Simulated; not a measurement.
Ideal-gas functions of `C=C([SeH])BF` at 800 K and 1 bar, from a frequency run at PBE0-D4/def2-TZVP.

Molar mass 136.82 g/mol, point group Cs (symmetry number 1), electronic degeneracy 1, moments of inertia 111.777, 225.414, 337.191 u Å². Harmonic wavenumbers (cm⁻¹, unscaled): 125, 156, 163, 303, 374, 500, 522, 693, 838, 892, 935, 970, 1102, 1199, 1357, 1439, 1645, 2460, 2617, 3143, 3230.

Use S(trans) = R[1.5 ln M + 2.5 ln T − 1.1517]; rotational temperatures θ = 24.2544 K / I; S(rot) = R[ln(√π/σ · √(T³/θAθBθC)) + 1.5]; for each mode x = 1.438777 ν̃/T, S = R[x/(eˣ − 1) − ln(1 − e⁻ˣ)] and H = RT x/(eˣ − 1); 1 cm⁻¹ = 0.0119627 kJ/mol; R = 8.31446 J/(mol·K).

Problem. By hand: the entropy, in J/(mol·K).

Solution. Translation 190.7. Rotation: θ = 0.217, 0.1076, 0.0719 K, giving 127.2. Vibration, mode by mode: 20.74, 18.91, 18.55, 13.46, 11.77, 9.47, 9.14, 7.00, 5.65, 5.22, 4.91, 4.67, 3.87, 3.37, 2.69, 2.40, 1.79, 0.55, 0.43, 0.19, 0.17, in all 144.9. Electronic 0.0. Sum 462.8 J/(mol·K).

Problem. By hand: H − E and G − E in kJ/mol, counted from the electronic energy.

Solution. Zero-point energy ½ × 24663 × 0.0119627 = 147.5; thermal vibration 58.0; translation, rotation and pV give 4 RT = 26.6. H − E = 232.1 kJ/mol, and G − E = 232.1 − 800 × 462.8/1000 = -138.1 kJ/mol.

Vibration gives 31 % of the entropy, 20.7 J/(mol·K) of it from the mode under 150 cm⁻¹: soft modes count most, and the harmonic formula is weakest for them. The sum counts one conformer and one mirror image; others add a mixing term.

Wall times of runs on this molecule (9 atoms): PBE0-D4/def2-TZVP relaxation, 28 s; PBE0-D4/def2-TZVP vibrational analysis, 2.3 min. They ran on 4 threads of Arm Neoverse V1. The hosts were shared, so the times are rough. The program was a development build.
